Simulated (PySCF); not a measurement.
# Steps of a relaxation of [Tl(NC)2]−

[Tl(NC)2]− (singlet). PySCF 2.14.0, RKS B3LYP, Tl def2-SVP with ECP60, N def2-SVP, C def2-SVP; non-relativistic Hamiltonian with scalar-relativistic core potentials where named; density fitting; no spin-orbit coupling. Origin of the start: displaced along the imaginary mode. Columns: position (Å) and force (eV/Å). Energies are counted from the last step; some of the 32 steps are shown. Forces carry noise of the integration grid, about 0.01 to 0.03 eV/Å.

Run from Python with OMP_NUM_THREADS=2. Where DIIS fails, smearing, a level shift and second-order steps follow.
It took 55 s on 2 threads of Arm Neoverse V1 (shared host), from the converged density of the start.

```xyz
5
step 0  E = 0.682 eV
Tl    0.0277   -0.0019    0.0000     0.14   -0.01    0.00
N    -0.2494    0.0174    2.6608     0.85   -0.06    3.49
C     0.0543   -0.0038    3.8411    -0.92    0.06   -3.63
N    -0.2494    0.0174   -2.6608     0.85   -0.06   -3.49
C     0.0543   -0.0038   -3.8411    -0.92    0.06    3.63
```

```xyz
5
step 10  E = 0.201 eV
Tl    1.0675   -0.0743    0.0000    -0.57    0.03    0.00
N    -0.3609    0.0251    2.2240     0.30   -0.01   -1.20
C    -0.3542    0.0246    3.3985    -0.02    0.00    0.65
N    -0.3609    0.0251   -2.2240     0.30   -0.01    1.20
C    -0.3542    0.0246   -3.3985    -0.02    0.00   -0.65
```

```xyz
5
step 21  E = 0.013 eV
Tl    1.2389   -0.0862    0.0000     0.03    0.01    0.00
N    -0.3258    0.0227    1.8582    -0.05    0.00    0.56
C    -0.4749    0.0330    3.0341     0.03    0.00   -0.54
N    -0.3258    0.0227   -1.8582    -0.05    0.00   -0.56
C    -0.4749    0.0330   -3.0341     0.03    0.00    0.54
```

Task: Where does the relaxation end?

Result: It converges at step 31 in C2v:
```xyz
5
step 31  E = 0
Tl    1.3562   -0.0944    0.0000
N    -0.2310    0.0161    1.8394
C    -0.6283    0.0437    2.9498
N    -0.2310    0.0161   -1.8394
C    -0.6283    0.0437   -2.9498
```

Task: How did the contacts change?

Result: 
```csv
contact,start (Å),end (Å)
Tl1–N2 (NC),2.675,2.432
Tl1–N4 (NC),2.675,2.432
```
